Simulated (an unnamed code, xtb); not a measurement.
C2H9ClOSi3: 6 structures ranked

6 gas-phase structures of C2H9ClOSi3, from a drawn sample of its isomers (lower ones may exist). Each was relaxed with GFN2-xTB; where two conformers were screened, the lower at r2SCAN-D4/def2-SVP//GFN2-xTB is listed:

A. `[SiH3]/C=C/[Si@H](Cl)O[SiH3]`, a singlet
B. `Cl[C@@H]1C[SiH2]O[SiH2][SiH2]1`, a singlet
C. `[SiH3]O[SiH2]/C=C\[SiH2]Cl`, a singlet
D. `[SiH3]O[Si@H](Cl)[SiH]1CC1`, a singlet
E. `C=C[Si@@H]([SiH3])O[SiH2]Cl`, a singlet
F. `[SiH3]O[SiH2]/C=C(\[SiH3])Cl`, a singlet

Task: Estimate their order in r2SCAN-D4/def2-SVP//GFN2-xTB energy at these geometries, lowest first.

Result: Calculated order at r2SCAN-D4/def2-SVP//GFN2-xTB: A (0.0), E (1.1), C (3.6), D (7.0), B (10.8), F (37.2) kcal/mol.

Energies above the lowest of each column, in kcal/mol; the last columns are at r2SCAN-D4/def2-SVP geometries and were run for some of them only (a dash: not run or not comparable):

```
structure  GFN2-xTB  HF/STO-3G  r2SCAN-D4/def2-SVP//GFN2-xTB  r2SCAN-D4/def2-SVP  CCSD(T)/def2-SVP + ΔMP2/def2-TZVPP
        A       1.6       11.0                           0.0                 0.2                                 0.0
        E       8.1       12.5                           1.1                 0.0                                 1.7
        C       0.0       14.3                           3.6                 4.2                                 4.2
        D      15.2       19.2                           7.0                 6.0                                10.6
        B      14.8        0.0                          10.8                10.7                                16.3
        F      23.2       51.6                          37.2                   –                                   –
```

CCSD(T)/def2-SVP + ΔMP2/def2-TZVPP puts A lowest of those it was run on; GFN2-xTB picks C, HF/STO-3G picks B. Flexible structures stand in one conformer each, not always the lowest. Frequencies (GFN2-xTB) were run for A, B, C, D, E alone. ΔMP2 is the change of the MP2 energy from the smaller to the larger basis.

Over these structures GFN2-xTB departs from r2SCAN-D4/def2-SVP//GFN2-xTB by 6.2 kcal/mol on average once a common shift is removed. The r2SCAN-D4/def2-SVP//GFN2-xTB energy: about 2.9 s on a shared host (unnamed code, xtb 6.7.1).

Hardware for the timed runs behind this: 4 threads of Arm Neoverse V1. The machines were shared with other jobs. The unnamed code was a development build.
